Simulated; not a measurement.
Valence configurations of Cf3+ (all share [Rn]). Calculated with a radial shooting solver on a logarithmic mesh with Libxc functionals: scalar-relativistic Kohn-Sham, PBE, spin-polarised, spherical densities, point nucleus; open shells are filled with parallel spins first (spin-orbit coupling, left out, can overturn this in heavy ions). Order these by energy: 5f8 7p1; 5f8.5 7s0.5; 5f9; 5f5 7p4; 5f6 7p3; 5f8 7s1; 5f7 7p2; 5f7 6d2; 5f6 6d1 7p2; 5f5 6d2 7p2.

Answer. From the lowest, in eV above it: 5f9 0.000; 5f8.5 7s0.5 3.913; 5f8 7s1 8.740; 5f8 7p1 16.315; 5f7 6d2 18.803; 5f7 7p2 37.776; 5f6 6d1 7p2 58.171; 5f6 7p3 69.998; 5f5 6d2 7p2 81.616; 5f5 7p4 111.17. NIST lists [Rn] 5f9 as the ground configuration; this level of theory agrees among the configurations tried. The energies are those of spherical high-spin densities, not of single terms.

Timing: 10 timed runs behind this took 0.33 to 0.35 s of wall time each (median 0.34 s), on one thread (processor not recorded).
